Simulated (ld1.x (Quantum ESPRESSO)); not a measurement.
**Building the RRKJ potential for protactinium (Pa) (LDA (PZ), scalar-relativistic).**

Input for ld1.x (Quantum ESPRESSO) 7.5:

```
&input
   title='Pa', zed=91., rel=1, dft='PZ', iswitch=3,
   config='[Rn] 5f2 6d1.5 7s1.5 7p0',
   nld=4, rlderiv=3.85, eminld=-5.0, emaxld=5.0, deld=0.02
 /
 &inputp
   pseudotype=2, tm=.false., rho0=0.005, lloc=2,
   nlcc=.true., new_core_ps=.true., rcore=1.20,
   file_pseudopw='Pa.UPF', file_wfcaegen='ae.wfc', file_wfcncgen='nc.wfc', file_beta='beta', file_chi='chi'
 /
4
6S  1  0   2.00   0.00  1.65  1.65  0.0
6P  2  1   6.00   0.00  1.65  1.65  0.0
5F  4  3   2.00   0.00  1.75  1.75  0.0
6D  3  2   1.50   0.00  3.55  3.55  0.0
 &test
   configts(1)='5f2 6s2 6p6 6d1.5 7s1.5 7p0'
 /
```

Command:

```bash
ld1.x < Pa.in > Pa.out
```

Resulting log (shortened: banner, matrices, multipoles, cross overlaps and the repeated all-electron block are left out):

```
[... start of the log left out ...]
     s(4D/4D) =  1.000000  <r> =   0.3644  <r2> =    0.1528  r(max) =   0.3334
     s(6S/6S) =  1.000000  <r> =   1.5073  <r2> =    2.5386  r(max) =   1.3863
     s(5D/5D) =  1.000000  <r> =   0.9069  <r2> =    0.9344  r(max) =   0.8201
     s(4F/4F) =  1.000000  <r> =   0.3623  <r2> =    0.1539  r(max) =   0.2906
     s(6P/6P) =  1.000000  <r> =   1.8674  <r2> =    3.9304  r(max) =   1.6514
     s(5F/5F) =  1.000000  <r> =   1.6298  <r2> =    3.4653  r(max) =   1.1070
     s(6D/6D) =  1.000000  <r> =   3.3939  <r2> =   13.8518  r(max) =   2.4946
     s(7S/7S) =  1.000000  <r> =   4.1456  <r2> =   19.4339  r(max) =   3.5400
     s(7P/7P) =  1.000000  <r> =   6.1467  <r2> =   43.2771  r(max) =   5.0868

     ------------------------ End of All-electron run ------------------------

     --------------------- Generating NC pseudopotential ---------------------

      Generating local pot.: lloc=2, matching radius rcloc =   3.5500

      Computing core charge for nlcc:

       r > 1.21 : true rho core
      Core charge pseudized with two Bessel functions
      Integrated core pseudo-charge :  27.12

      Wfc   6S  rcut= 1.631  Estimated cut-off energy=       18.31 Ry
      Using 4 Bessel functions for this wfc, rho(0) = 0.005
      This function has    0 nodes for 0 < r <    1.631

      Wfc   6P  rcut= 1.631  Estimated cut-off energy=       65.14 Ry
     l=   1 Node at 0.41235960
      This function has    1 nodes for 0 < r <    1.631

 %%%%%%%%%%%%%%%%%%%%%%%%%%%%%%%%%%%%%%%%%%%%%%%%%%%%%%%%%%%%%%%%%%%%%%%%%%%%%%
     Error in routine compute_phi (1):
     phi has nodes before r_c
 %%%%%%%%%%%%%%%%%%%%%%%%%%%%%%%%%%%%%%%%%%%%%%%%%%%%%%%%%%%%%%%%%%%%%%%%%%%%%%

     stopping ...
```

The run stopped because the RRKJ expansion in Bessel functions gave a pseudo-wave with a node inside its radius.

The run took about 0.25 s on one core of a shared server CPU.
